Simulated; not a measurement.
Results at the PBE0-D4/def2-TZVP geometry: HOMO energy (PBE/def2-TZVPP) -5.97 eV; HOMO–LUMO gap (PBE0/def2-TZVPP) 7.10 eV; ideal-gas entropy at 298 K and 1 bar (rigid rotor, harmonic PBE0-D4/def2-TZVP) 353 J/(mol·K).

Each molecule was computed in one conformer, which needn't be the lowest.

Q: Which molecule gave them?
A. `S[CH2][Al]([SH])[Cl]`
B. `C=NC=O`
C. `C[N]1[CH2][AlH]1`
D. `O[Si]1([SeH])CO1`

A: D. The others give `S[CH2][Al]([SH])[Cl]`: -6.04, 6.69, 382; `C=NC=O`: -6.18, 6.18, 280; `C[N]1[CH2][AlH]1`: -4.88, 5.28, 303.

Wall times of runs on species here: PBE0-D4/def2-TZVP vibrational analysis (4 runs), 79 s to 2.3 min each. They ran on 2 to 4 threads of various Arm Neoverse and Intel Xeon processors. Shared hosts; development build.
